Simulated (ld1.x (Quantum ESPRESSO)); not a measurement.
Rn, TM: configuration errors across variants

* Element: radon
* Generator: ld1.x (Quantum ESPRESSO) 7.5
* Type: norm-conserving Troullier–Martins (Kleinman–Bylander form)
* Functional: PBEsol
* Relativity: scalar-relativistic
* Frozen core: [Xe] 4f14 5d10
* Valence charge: 8
* Reference configuration: 6s2 6p6
* Partial waves: 6p (bound): rc 1.85 bohr; 6s (bound): rc 1.65 bohr
* Local potential: the s channel
* Core correction: Bessel-smoothed model core, default radius (core density twice the valence density)

All-electron excitation energies from the reference (eV): (1) 6s2 6p5 11.781; (2) 6s2 6p4 32.212; (3) 6s2 6p3 61.983; (4) 6s2 6p5.5 4.860; (5) 6s2 6p2 101.651; (6) 6s1 6p6 26.796.

The default core radius of the base comes out at 1.47 bohr.

4 further variants failed, have other tests or another functional or relativity, and are left out.

Errors AE − PS in meV (a dash: test not solved or not reliable):

```tsv
change	(1)	(2)	(3)	(4)	(5)	(6)	bound ghosts
base	-6.8	-27	-78	-2.5	-195	-33	none
local potential the p channel	-6.3	-24	-70	-2.4	-174	-30	none
all radii but the core radius scaled by about 1.41 (s 2.32, p 2.60 bohr)	-4.7	-17	-57	-2.0	-164	-43	none
wave 6p (bound): rc 1.85 bohr becomes 6p (bound): rc 2.76 bohr	-6.9	-31	-104	-2.4	-280	-12	none
```

**Question.** Give the same row for: core correction Bessel-smoothed model core inside 1.78 bohr.

**Answer.** -6.8, -27, -80, -2.5, -199, -33; bound ghosts: none.

Timing: 5 timed runs behind this needed 1.1 to 1.2 s of wall time each (median 1.1 s), on one thread (processor not recorded).
